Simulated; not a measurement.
Input for the program: R-r2SCAN/def2-TZVPPD on H2O (SMILES O). The basis file is the Basis Set Exchange's JSON of that set.

Input:
```yaml
crystal:
  periodic: [false, false, false]
  atoms:
    - {symbol: O, position_ang: [-0.00000000, 0.00000000, 0.38961139]}
    - {symbol: H, position_ang: [0.00000000, 0.76498632, -0.19485569]}
    - {symbol: H, position_ang: [0.00000000, -0.76498632, -0.19485569]}
basis:
  gaussian:
    orbitals: def2-TZVPPD.json
hamiltonian:
  xc: {name: r2SCAN}
scf: {lower_state_search: off}
```

Question: Give the final energy of this run.

Answer: -76.4255 hartree.
